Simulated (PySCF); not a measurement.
1,3-dioxetane-2-carbaldehyde (C3H4O3), SMILES O=CC1OCO1. Heavy atoms are numbered as in [O:1]=[CH:2][CH:3]1[O:4][CH2:5][O:6]1. Hydrogens are named by the atom that carries them.

Coordinates come from a r2SCAN-D4/def2-SVP optimisation. The values are those of a single conformer.

The numbers are results of M06-2X/def2-TZVP (PySCF), not measurements.

ESP charges are fitted to the potential on shells at 1.4 to 2.0 van der Waals radii. Atomic charges (e), one atom of each kind:

| atom | meta-Löwdin | Löwdin | ESP fit | IAO | Mulliken |
|---|---|---|---|---|---|
| O1 | -0.36 | 0.14 | -0.41 | … | -0.24 |
| C2 (CH) | 0.28 | -0.26 | 0.31 | 0.26 | 0.10 |
| C3 (CH) | 0.29 | -0.35 | 0.53 | … | 0.25 |
| O4 | -0.43 | 0.15 | -0.50 | -0.44 | -0.35 |
| C5 (CH2) | 0.23 | -0.32 | 0.38 | … | 0.12 |
| H on C2 | 0.08 | 0.12 | 0.05 | … | 0.10 |
| H on C3 | 0.12 | 0.14 | 0.03 | 0.15 | 0.13 |
| H on C5 | 0.11 | 0.11 | 0.06 | 0.14 | 0.12 |

**Question.** Some entries are withheld; supply them. (The exact figures need the calculation; the answer reports its results.)

**Answer.** 
- O1, IAO: -0.36
- C3 (CH), IAO: 0.27
- C5 (CH2), IAO: 0.18
- H on C2, IAO: 0.11

Computed Mayer and Wiberg (Löwdin basis) orders of the bonds:
```tsv
bond	Mayer	Wiberg
O1–C2	2.11	2.81
C2–C3	0.95	1.17
C3–O4	0.94	1.42
O4–C5	0.99	1.44
C3–O6	0.94	1.42
C5–O6	0.99	1.44
```
